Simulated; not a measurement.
Stretching the B1–H3 bond in BFHI (SMILES FBI) (multiplicity 1 held, fragments rigid). Energies count from the point at 1.186 Å.
Geometry at that point (charge 0, multiplicity 1):
```xyz
4

B     -0.24475    -1.33346     0.80642
F      0.79230    -1.74376     1.49668
H     -1.26010    -1.94583     0.81786
I     -0.08768     0.45862    -0.34566
```

Restricted levels (R-, RO-) in cc, def2 and unpolarised 6-31G sets keep to the state of the molecule at rest. U- levels take the lowest unrestricted solution at each point, which mixes spins at long bonds. Levels need not reach the same state.

Frozen-core correlation. Filled d and f shells under p-block atoms count as core.

Codes used: the program. Each number belongs to the level named beside it. In def2 rows elements past Kr take small-core potentials, without spin–orbit coupling.

One of these levels gives 102.89 kcal/mol for the energy at R = 3.794 Å. Name it.
A) R-SCS-MP2/def2-SVP
B) U-MP2/def2-SVP
C) R-CCSD/def2-SVP

B, U-MP2/def2-SVP. The others give 131.83 (R-SCS-MP2/def2-SVP), 114.94 (R-CCSD/def2-SVP). With the bond this far stretched, restricted CCSD ends too high, as does restricted SCS-MP2: that is a failure of these methods on a closed-shell reference, not the bond's true energy.

Doubts at one or more of the structures used: a spin-contaminated determinant (U-MP2/def2-SVP); a restricted determinant that unrestricted orbitals would lower (R-SCS-MP2/def2-SVP, R-CCSD/def2-SVP); other coupled-cluster roots lie near (R-CCSD/def2-SVP); T1 above 0.05 (R-CCSD/def2-SVP).
